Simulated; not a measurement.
Values are calculated unless marked as measured or tabulated.
Species: Db29+. Configuration: [Kr] 4d10 4f14 5s2 5p(1/2: 2, 3/2: 3) 5d(3/2: 4, 5/2: 5) (not the ground configuration).

Code: a radial shooting solver on a logarithmic mesh with Libxc functionals. Model: Dirac Kohn-Sham, BLYP, spin-unpolarised, spherical densities, finite nucleus; Fermi nuclear charge, rms radius 5.96 fm (estimated from 0.836 A^(1/3) + 0.57 fm).

Energy parts (hartree):
part                        energy
total                  -39375.7532
kinetic                 52775.6504
electron-nucleus      -103520.4372
Hartree                 11953.3726
exchange-correlation     -584.3389

Orbitals (lengths in bohr, moments of r in powers of bohr; <r^-3> diverges for s and p1/2; r(max) is where P^2 peaks):
\begin{tabular}{lrrrrrr}
orbital & occ. & eigenvalue (hartree) & <1/r> & r(max) & <r^-3> & small-component weight \\ \hline
1s1/2 & 2 & -5950.095 & 159.1 & 0.006218 & - & 1.75e-01 \\
2s1/2 & 2 & -1196.571 & 41.68 & 0.03911 & - & 4.24e-02 \\
2p1/2 & 2 & -1162.793 & 41.91 & 0.02654 & - & 4.28e-02 \\
2p3/2 & 4 & -884.4822 & 26.61 & 0.03734 & 57780 & 3.39e-02 \\
3s1/2 & 2 & -336.5444 & 14.86 & 0.1115 & - & 1.48e-02 \\
3p1/2 & 2 & -320.4643 & 14.83 & 0.1021 & - & 1.49e-02 \\
3p3/2 & 4 & -254.0961 & 10.76 & 0.1232 & 15240 & 1.22e-02 \\
3d3/2 & 4 & -228.8949 & 10.66 & 0.09366 & 2747 & 1.21e-02 \\
3d5/2 & 6 & -216.6778 & 9.968 & 0.09899 & 1932 & 1.15e-02 \\
4s1/2 & 2 & -113.3606 & 6.389 & 0.2465 & - & 5.71e-03 \\
4p1/2 & 2 & -105.7060 & 6.297 & 0.2411 & - & 5.62e-03 \\
4p3/2 & 4 & -87.10174 & 4.906 & 0.2800 & 4378 & 4.60e-03 \\
4d3/2 & 4 & -75.10389 & 4.742 & 0.2659 & 765.0 & 4.38e-03 \\
4d5/2 & 6 & -71.88616 & 4.498 & 0.2763 & 520.9 & 4.16e-03 \\
4f5/2 & 6 & -56.16968 & 4.283 & 0.2274 & 139.5 & 3.83e-03 \\
4f7/2 & 8 & -55.23801 & 4.192 & 0.2318 & 128.0 & 3.73e-03 \\
5s1/2 & 2 & -47.92154 & 3.035 & 0.4895 & - & 2.22e-03 \\
5p1/2 & 2 & -44.54479 & 2.944 & 0.4952 & - & 2.13e-03 \\
5p3/2 & 3 & -38.90742 & 2.440 & 0.5630 & 1361 & 1.79e-03 \\
5d3/2 & 4 & -33.77465 & 2.289 & 0.5790 & 225.2 & 1.62e-03 \\
5d5/2 & 5 & -32.83541 & 2.203 & 0.5971 & 154.1 & 1.56e-03 \\
\end{tabular}

The highest occupied level is 5d5/2 at -893.50 eV. The density falls to 0.001 e/bohr^3 at r = 1.47 bohr. Summed over all electrons, <r^2> = 9.152 bohr^2, which gives a Langevin (diamagnetic) susceptibility term of -7.25 x 10^-6 cm^3/mol. The electron density at the nucleus is 1.878e+07 e/bohr^3.

Timing: the calculation behind this needed 0.19 s of wall time on one thread (processor not recorded).
